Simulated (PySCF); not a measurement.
From one molecule to another.

First species: Cu(CNMe)Br, C2H3BrCuN (singlet state).
Bonds: Cu1–C2, Cu1–Br8, C2–N3, N3–C4. Hydrogens: H5, H6, H7 on C4.

Second species: Cu(CO)Br, CBrCuO (singlet state).
Bonds: Cu1–C2, Cu1–Br4, C2–O3.

Levels: wB97X-D/def2-SVPD for dipole moment, HOMO energy, LUMO energy, HOMO–LUMO gap, static isotropic polarisability and electronic spatial extent ⟨r²⟩ about the centre of nuclear charge; TDDFT wB97X-D/def2-SVPD for lowest singlet excitation; TDA wB97X-D/def2-SVPD for lowest triplet excitation (Tamm–Dancoff); PBE0-D3(BJ)/def2-SVP for smallest rotational constant. Geometries: PBE0-D3(BJ)/def2-SVP. All species are isolated and taken at one optimised geometry, non-relativistic unless stated; the electronic structure was computed with PySCF and density fitting.

| property | column X | column Y |
| --- | --- | --- |
| dipole moment | 10.83 D | 5.26 D |
| HOMO energy | -8.48 eV | -9.26 eV |
| LUMO energy | 0.35 eV | -1.00 eV |
| HOMO–LUMO gap | 8.83 eV | 8.26 eV |
| lowest singlet excitation | 4.75 eV | 4.22 eV |
| lowest triplet excitation (Tamm–Dancoff) | 4.54 eV | 4.03 eV |
| static isotropic polarisability | 80.1 au | 60.0 au |
| electronic spatial extent ⟨r²⟩ about the centre of nuclear charge | 1682 bohr² | 941 bohr² |
| smallest rotational constant | 0.595 GHz | 1.011 GHz |

Which column belongs to which species?

Column X is the first species and column Y the second. The first has 8 atoms and 86 electrons, the second 4 and 78.

How does each property change from the first species to the second?

dipole moment -5.57 D; HOMO energy -0.78 eV; LUMO energy -1.35 eV; HOMO–LUMO gap -0.57 eV; lowest singlet excitation -0.53 eV; lowest triplet excitation (Tamm–Dancoff) -0.51 eV; static isotropic polarisability -20.1 au; electronic spatial extent ⟨r²⟩ about the centre of nuclear charge -741 bohr²; smallest rotational constant +0.416 GHz.

On the first: In atomic units the dipole is 4.26 e·bohr (1 au = 2.5417 D). In wavenumbers S1 is 38300 cm⁻¹ (1 eV = 8065.54 cm⁻¹). The calculation is non-relativistic and has no spin–orbit coupling, an omission that weighs most on bromine.

On the second: The vertical singlet–triplet gap S1 − T1 is 0.19 eV (TDDFT singlet less Tamm–Dancoff triplet). No computed singlet falls in the visible range (750 to 380 nm, 1.65 to 3.26 eV); S1 lies 0.96 eV above its blue end. The calculation is non-relativistic and has no spin–orbit coupling, an omission that weighs most on bromine.

Wall-clock times with 4 to 8 atoms in the input: TDDFT wB97X-D/def2-SVPD (2 runs), 12 to 28 s each; PBE0-D3(BJ)/def2-SVP geometry optimisation (2 runs), 17 to 74 s each. They ran on one thread of Intel Xeon Platinum 8488C (where recorded). Each time covers all that its run computed. Some hosts were shared with other jobs.
